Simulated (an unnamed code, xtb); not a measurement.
Final energies of [Cl5Si2]+, multiplicity 1 in kcal/mol relative to the start "all coordinates scaled by 1.25", each level at its own relaxed geometry (xtb for GFN2-xTB, else the unnamed code in def2-TZVP; the unnamed code runs restricted). A star marks a level that ends at another structure (bonds, symmetry or shape) than PBE0-D3(BJ). These are local relaxations, not a global search.

The structure taken as zero, at PBE0-D3(BJ)/def2-TZVP:

```xyz
7

Cl     1.9481    -2.0530     0.1268
Si     1.2511    -0.2133     0.0106
Cl     2.6075     1.2155    -0.0293
Si    -1.0926     0.2095    -0.0301
Cl    -1.6658    -0.3514     1.8030
Cl    -1.2773     2.1629    -0.3880
Cl    -1.7710    -0.9702    -1.4929
```
Charge +1, spin multiplicity 1.

Some of these ends are very flat (a mode under 20 cm⁻¹), so their symmetry is not resolved and earns no star.

```json
[
 {"start": "all coordinates scaled by 1.25", "ends at PBE0-D3(BJ) as": "same bonds (C1)", "GFN2-xTB": "0.0", "PBE0-D3(BJ)": "0.0"},
 {"start": "positions of Cl3 and Si4 exchanged", "ends at PBE0-D3(BJ) as": "lost Si–Cl, Si–Cl; formed Si–Cl, Cl–Cl (bonds: 1 Cl–Cl, 4 Cl–Si, 1 Si–Si) (C1)", "GFN2-xTB": "56.4*", "PBE0-D3(BJ)": "105.3"}
]
```

* positions of Cl3 and Si4 exchanged, GFN2-xTB: complex of Cl3Si2 + Cl2 (closest contact Cl···Cl 2.7 Å, total charge +1) (C1).
